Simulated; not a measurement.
C2H3FSi, SMILES `C=C[Si]F` (lower singlet) (charge 0, multiplicity 1). This singlet lies 1.95 eV below the relaxed triplet at the level frozen-core fic-MRCISD+Q@CASSCF(2e,2o)/cc-pVTZ.

Cartesian coordinates (Å):
SMILES: C=C[Si]F
```xyz
7

C     -1.1541     0.0473    -0.1283
C      0.0897    -0.1536     0.3193
Si     1.4431     0.4190    -0.8382
F      2.7532     0.0233     0.0270
H     -2.0464    -0.2299     0.4271
H     -1.3288     0.5117    -1.0989
H      0.2432    -0.6177     1.2920
```
Charge 0, spin multiplicity 1.

The restricted HF start is unstable towards unrestricted orbitals.

**Question.** Give the natural occupations of the active orbitals, the CASSCF energy and the corrected energy for frozen-core SC-NEVPT2@CASSCF(2e,2o)/cc-pVTZ // PBE0-D3(BJ)/def2-TZVP run with an electronic-structure code.

**Answer.** 
- natural occupations = 1.92, 0.08
- CASSCF energy = -465.9561 Ha
- corrected energy = -466.6010 Ha
